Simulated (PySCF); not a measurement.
CClF2, charge +1, singlet, at a GFN2-xTB geometry (a state made from the parent by changing its charge); PBE/def2-SVP run with PySCF.

PySCF was given this input:
```python
from pyscf import gto, scf, dft

mol = gto.Mole()
mol.atom = '''
    F    -1.133305   -0.976862    0.029427
    C    -0.358184    0.026604    0.000082
    F    -0.976565    1.133574   -0.028942
    Cl    1.243408   -0.092355   -0.000286
'''
mol.basis = 'def2-svp'
mol.charge = 1
mol.spin = 0
mol.verbose = 4
mol.build()

mf = dft.RKS(mol)
mf.xc = 'pbe'
mf.kernel()
```

Write the output that PySCF gives for this input, abridged.


```
PySCF version 2.14.0

[INPUT] verbose = 4
[INPUT] num. atoms = 4
[INPUT] num. electrons = 40
[INPUT] charge = 1
[INPUT] spin (= nelec alpha-beta = 2S) = 0
[INPUT] symmetry False subgroup None
[INPUT] Mole.unit = angstrom
[INPUT] Symbol           X                Y                Z      unit          X                Y                Z       unit  Magmom
[INPUT]  1 F     -1.133305000000  -0.976862000000   0.029427000000 AA   -2.141636065600  -1.846001641495   0.055608970668 Bohr   0.0
[INPUT]  2 C     -0.358184000000   0.026604000000   0.000082000000 AA   -0.676869662201   0.050274273818   0.000154957542 Bohr   0.0
[INPUT]  3 F     -0.976565000000   1.133574000000  -0.028942000000 AA   -1.845440392836   2.142144401928  -0.054692453497 Bohr   0.0
[INPUT]  4 Cl     1.243408000000  -0.092355000000  -0.000286000000 AA    2.349700581093  -0.174525656234  -0.000540461672 Bohr   0.0

nuclear repulsion = 162.764699207251
number of shells = 26
number of NR pGTOs = 108
number of NR cGTOs = 60
basis = def2-svp
ecp = {}

******** <class 'pyscf.dft.rks.RKS'> ********
method = RKS
initial guess = minao
damping factor = 0
level_shift factor = 0
DIIS = <class 'pyscf.scf.diis.CDIIS'>
diis_start_cycle = 1
diis_space = 8
diis_damp = 0
SCF conv_tol = 1e-09
SCF conv_tol_grad = None
SCF max_cycles = 50
direct_scf = True
direct_scf_tol = 1e-13
XC library pyscf.dft.libxc version 7.1.2
    S. Lehtola, C. Steigemann, M. J. T. Oliveira, and M. A. L. Marques,  SoftwareX 7, 1–5 (2018)
XC functionals = pbe
    J. P. Perdew, K. Burke, and M. Ernzerhof,  Phys. Rev. Lett. 77, 3865 (1996)
    J. P. Perdew, K. Burke, and M. Ernzerhof,  Phys. Rev. Lett. 78, 1396 (1997)
    J. P. Perdew, K. Burke, and M. Ernzerhof,  Phys. Rev. Lett. 77, 3865 (1996)
    J. P. Perdew, K. Burke, and M. Ernzerhof,  Phys. Rev. Lett. 78, 1396 (1997)
radial grids:
    Treutler-Ahlrichs [JCP 102, 346 (1995); DOI:10.1063/1.469408] (M4) radial grids

becke partition: Becke, JCP 88, 2547 (1988); DOI:10.1063/1.454033
pruning grids: <function nwchem_prune>
grids dens level: 3
symmetrized grids: False
atomic radii adjust function: <function treutler_atomic_radii_adjust>
small_rho_cutoff = 0
Set gradient conv threshold to 3.16228e-05
Initial guess from minao.
tot grids = 61528
init E= -697.902431035123
  HOMO = -0.34419279570986  LUMO = -0.0937826137543216  gap/eV = 6.81401
cycle= 1 E= -696.737397904646  delta_E= 1.17  |g|= 0.803  |ddm|=  2.3
  HOMO = -0.610392667902101  LUMO = -0.507667774602126  gap/eV = 2.79529
cycle= 2 E= -696.207869526631  delta_E= 0.53  |g|= 1.89  |ddm|= 1.82
  HOMO = -0.614091297507459  LUMO = -0.43024913224885  gap/eV = 5.00260
cycle= 3 E= -696.873905037412  delta_E= -0.666  |g|= 0.0638  |ddm|= 1.26
  HOMO = -0.597636041543195  LUMO = -0.419254180133593  gap/eV = 4.85402
cycle= 4 E= -696.874327492364  delta_E= -0.000422  |g|= 0.0355  |ddm|= 0.104
  HOMO = -0.60341697524376  LUMO = -0.418797919988779  gap/eV = 5.02374
cycle= 5 E= -696.87451970081  delta_E= -0.000192  |g|= 0.0279  |ddm|= 0.0655
  HOMO = -0.602695689351256  LUMO = -0.420416839504585  gap/eV = 4.96006
cycle= 6 E= -696.874699648848  delta_E= -0.00018  |g|= 0.00195  |ddm|= 0.0251
  HOMO = -0.602429481462197  LUMO = -0.420201393605763  gap/eV = 4.95868
cycle= 7 E= -696.874700493372  delta_E= -8.45e-07  |g|= 0.000336  |ddm|= 0.00171
  HOMO = -0.602439145821348  LUMO = -0.420196884886573  gap/eV = 4.95906
cycle= 8 E= -696.874700515254  delta_E= -2.19e-08  |g|= 8.64e-05  |ddm|= 0.000347
  HOMO = -0.602443774335541  LUMO = -0.420196624341675  gap/eV = 4.95920
cycle= 9 E= -696.874700517688  delta_E= -2.43e-09  |g|= 7.65e-06  |ddm|= 0.000101
  HOMO = -0.602444056783211  LUMO = -0.420195758732806  gap/eV = 4.95923
cycle= 10 E= -696.874700517703  delta_E= -1.43e-11  |g|= 5.43e-06  |ddm|= 1.04e-05
  HOMO = -0.602443867181238  LUMO = -0.420195921712632  gap/eV = 4.95922
Extra cycle  E= -696.874700517674  delta_E= 2.89e-11  |g|= 1.37e-05  |ddm|= 1.24e-05
converged SCF energy = -696.874700517674
```
